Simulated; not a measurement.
The mendelevium ion Md61.5+, configuration [Ar] 3d10 4s1.5 4p6 4d4 (fractional occupations, a model configuration). Calculated with a radial shooting solver on a logarithmic mesh with Libxc functionals: scalar-relativistic Kohn-Sham, LDA (Slater exchange, Perdew-Wang correlation), spin-unpolarised, spherical densities, finite nucleus; Fermi nuclear charge, rms radius 5.89 fm (estimated from 0.836 A^(1/3) + 0.57 fm).

Normalised radial functions P(r) = r R(r), r in bohr:

r,3p,3d,4d
0.001013,0.0315,0.0002,0.0001
0.001277,0.0452,0.0003,0.0002
0.001624,0.0656,0.0006,0.0004
0.002064,0.0950,0.0011,0.0008
0.002603,0.1354,0.0020,0.0014
0.003309,0.1944,0.0038,0.0026
0.004207,0.2772,0.0071,0.0048
0.005305,0.3869,0.0129,0.0088
0.006744,0.5392,0.0238,0.0162
0.008505,0.7300,0.0428,0.0290
0.01081,0.9740,0.0776,0.0526
0.01374,1.2553,0.1384,0.0936
0.01733,1.5330,0.2375,0.1599
0.02204,1.7641,0.4040,0.2702
0.02801,1.8371,0.6627,0.4388
0.03533,1.6352,1.0236,0.6669
0.04491,1.0315,1.5161,0.9601
0.05664,0.0443,2.0690,1.2483
0.072,-1.2371,2.6116,1.4345
0.09153,-2.4091,2.9474,1.3290
0.1154,-3.0016,2.9040,0.7934
0.1467,-2.8012,2.4158,-0.2112
0.1851,-1.9877,1.6515,-1.3357
0.2352,-1.0151,0.8581,-2.1197
0.2991,-0.3539,0.3194,-2.0972
0.3771,-0.0820,0.0824,-1.4238
0.4794,-0.0102,0.0120,-0.6252
0.6095,-0.0006,0.0009,-0.1649
0.7686,0.0000,0.0000,-0.0251

3p: eigenvalue -9304.4 eV, 1 radial node at r = 0.0571 bohr, <r> = 0.133 bohr, 90 % of the charge inside 0.198 bohr. 3d: eigenvalue -8181.0 eV, 0 radial nodes, <r> = 0.121 bohr, 90 % of the charge inside 0.186 bohr. 4d: eigenvalue -4065.2 eV, 1 radial node at r = 0.140 bohr, <r> = 0.269 bohr, 90 % of the charge inside 0.391 bohr.

Time and hardware: the calculation behind this took 0.08 s (wall time) on one thread (processor not recorded).
